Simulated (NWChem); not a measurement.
CH3BO; SMILES of its parts B.[C-]#[O+]

```xyz
6

B      0.0000     0.0000    -1.3336
H     -0.2590    -1.1520    -1.6412
H     -0.8682     0.8003    -1.6412
H      1.1272     0.3518    -1.6412
O      0.0000     0.0000     1.3175
C      0.0000     0.0000     0.1856
```
Atoms are numbered in this order, from 1.

Results from NWChem. Pople sets run with spherical d functions. Structure relaxed at the PBE0/def2-SVP level. Vzz is the largest principal value of the second derivative of the potential at the nucleus (NWChem prints the opposite sign); η is the asymmetry. Non-relativistic.

```csv
level,Vzz B1 (a.u.),η B1,Vzz O5 (a.u.),η O5,relative time
Hartree-Fock/def2-TZVP,0.187,0.00,-0.372,0.00,3
Hartree-Fock/cc-pVTZ,0.186,0.00,-0.380,0.00,5
B3LYP/cc-pVTZ,0.161,0.00,-0.355,0.00,8
B3LYP/6-31G*,0.156,0.00,-0.115,0.00,1
```

Relative times are rough (shared machine, one core).
